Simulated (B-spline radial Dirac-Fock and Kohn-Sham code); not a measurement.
## X-ray scattering factor of Tm⁶⁷⁺

System: Tm⁶⁷⁺ in the configuration 1s2.

The run's input, task.json:

```json
{"items": [{
  "Z": 69,
  "q": 67,
  "cfg": [[1, 0, 2]],
  "A": 169,
  "rrms": 5.2256,
  "do": ["scatter"],
  "s": [0.0, 0.09, 0.11, 0.13, 0.16, 0.2, 0.25, 0.3, 0.37, 0.46, 0.56, 0.69, 0.85, 1.04, 1.28, 1.57, 1.93, 2.36, 2.9, 3.56, 4.37, 5.37, 6.59],
  "pz": [0, 0.1, 0.2, 0.3, 0.4, 0.5, 0.6, 0.8, 1.0, 1.2, 1.4, 1.6, 1.8, 2.0, 2.5, 3.0, 4.0, 5.0, 7.0, 10.0, 15.0, 20.0, 30.0, 40.0, 60.0, 100.0],
  "hv_scatter": [1000, 8047.8, 20000, 50000, 100000, 200000, 500000, 1000000]
}]}
```

Run with: `python xray_run.py task.json out`

These are calculated numbers from a radial finite-basis atomic code; the model is Dirac-Fock densities. f₀ is the Fourier transform of the spherical electron density, S the Waller-Hartree incoherent function, and s = sin θ/λ.

```
s (Å⁻¹)     f₀      S
      0  2.000  0.000
   0.09  2.000  0.000
   0.11  2.000  0.000
   0.13  2.000  0.000
   0.16  2.000  0.000
    0.2  2.000  0.001
   0.25  2.000  0.001
    0.3  1.999  0.001
   0.37  1.999  0.002
   0.46  1.998  0.003
   0.56  1.998  0.005
   0.69  1.996  0.008
   0.85  1.994  0.011
   1.04  1.991  0.017
   1.28  1.987  0.026
   1.57  1.980  0.039
   1.93  1.971  0.058
   2.36  1.956  0.086
    2.9  1.935  0.129
   3.56  1.903  0.190
   4.37  1.856  0.277
   5.37  1.789  0.399
   6.59  1.696  0.562
```

f₀ starts at the number of electrons, 2. The sum of ⟨r²⟩ over the electrons is 0.001083 bohr².
